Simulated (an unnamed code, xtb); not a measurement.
One start, two levels: AlCl2, start shape: linear.

```xyz
3

Al     0.0000     0.0000     0.0000
Cl     0.7149     1.5153     1.5950
Cl    -0.7149    -1.5153    -1.5950
```
Charge 0, spin multiplicity 2.

With GFN2-xTB as run in xtb 6.7.1 the first stationary point (saddle of order 2, 54i, 54i cm⁻¹; D∞h, linear, probably held by the symmetry of the start) lies 12.8 kcal/mol below the start; after following the imaginary mode down by a further 1.71 kcal/mol, the intended bonds are there, in a shape that is bent, 129°; point group C2v.

Question: What does B3LYP (VWN5)/def2-TZVP, unrestricted (unnamed code) give from the same start?

Answer: The same connectivity: the first stationary point (saddle of order 2, 217i, 217i cm⁻¹; D∞h, linear, probably held by the symmetry of the start) lies 4.68 kcal/mol below the start; after following the imaginary mode down by a further 15.6 kcal/mol, the intended bonds are there, in a shape that is bent, 120°; point group C2v.
Bonds (Å): Al1–Cl2 2.116, Al1–Cl3 2.116; angles (°): Cl2–Al1–Cl3 119.5. GFN2-xTB: This xTB method has no spin polarisation; the multiplicity only sets the occupations.
B3LYP (VWN5): <S²> = 0.75. Bonds are judged by distance (1.2 times the sum of covalent radii, 1.32 for bridging hydrogen, 1.5 where pieces are held stiffly; atoms across a flat four-ring of two O, N, S or halogen bridges, and doubly bridged s-block atoms, are not joined).
